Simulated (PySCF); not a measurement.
How methods differ on the excitation energy of Po

Po [Xe] 4f14 5d10 6s2 6p4 (3P) → Po [Xe] 4f14 5d10 6s1 6p5 (3P), as a difference of total energies. Calculation: PySCF 2.14, in def2-QZVPPD with the def2 core potential (60 electrons); a scalar-relativistic core potential. Correlated levels: valence: 5s2 5p6 5d10 frozen; valence and next inner shell: nothing frozen outside the core potential. The calculations carry no spin-orbit coupling.

```
                                method  excitation energy (cm⁻¹)
                                   UHF                     96152
                                   LDA                     92201
                                   PBE                     91196
                                  PBE0                     92853
                                r2SCAN                     92270
                                PBEsol                     91702
                                M06-2X                     93043
                               r2SCAN0                     93677
                               wB97X-V                     94249
                         MP2 (valence)                     89956
                     SCS-MP2 (valence)                     89040
    MP2 (valence and next inner shell)                     90927
SCS-MP2 (valence and next inner shell)                     89784
```

Spin-orbit coupling is strong in these open shells (close to jj coupling). The scalar numbers leave it out and a first-order estimate fails, so it can dominate the gap to the real levels.

The upper state lies above the first ionisation limit, where it may autoionise and the basis confines it.
